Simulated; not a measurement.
Basis sets compared for Cd(OMe)2 (C₂H₆CdO₂). Charge 0, multiplicity 1. Geometry B3LYP-D4/def2-SVP. The program on 4 threads of Arm Neoverse V1 on a shared host; times are rough, and most runs start from earlier orbitals.

```xyz
11

Cd    0.005    0.002    0.002
O     0.647   -1.826    0.390
C     1.353   -2.609   -0.532
H     0.788   -2.828   -1.464
H     1.578   -3.587   -0.064
H     2.328   -2.174   -0.839
O    -0.637    1.830   -0.386
C    -1.354    2.609    0.532
H    -2.324    2.163    0.840
H    -1.591    3.581    0.058
H    -0.792    2.839    1.462
```

In the def2 sets Cd takes a core potential; there is no spin–orbit coupling.

Binding counts from free atoms (Cd singlet, O triplet, C triplet, H doublet) in the same basis, without a counterpoise term.

| level | functions | energy (Eh) | HOMO (eV) | LUMO (eV) | binding per atom (eV) | wall time |
| --- | --- | --- | --- | --- | --- | --- |
| PBE-D4/def2-SVP | 117 | -397.5277 | -5.29 | -2.23 | 3.61 | 1 s |
| PBE-D4/def2-TZVP | 200 | -397.8418 | -5.54 | -2.41 | 3.57 | 1.6 s |
| r2SCAN-D4/def2-TZVP | 200 | -398.0340 | -5.82 | -2.18 | 3.50 | 3.1 s |
| PBE0-D4/def2-SVP | 117 | -397.5256 | -6.84 | -1.33 | 3.51 | 1.2 s |
| PBE0-D4/def2-TZVP | 200 | -397.8345 | -7.05 | -1.52 | 3.48 | 2.3 s |

Estimate the rows for PBE-D4/def2-TZVPD, r2SCAN-D4/def2-TZVPD, PBE0-D4/def2-TZVPD.


| level | functions | energy (Eh) | HOMO (eV) | LUMO (eV) | binding per atom (eV) | wall time |
| --- | --- | --- | --- | --- | --- | --- |
| PBE-D4/def2-TZVPD | 248 | -397.8458 | -5.61 | -2.48 | 3.58 | 2.3 s |
| r2SCAN-D4/def2-TZVPD | 248 | -398.0375 | -5.87 | -2.22 | 3.51 | 4.3 s |
| PBE0-D4/def2-TZVPD | 248 | -397.8382 | -7.10 | -1.59 | 3.48 | 3.1 s |
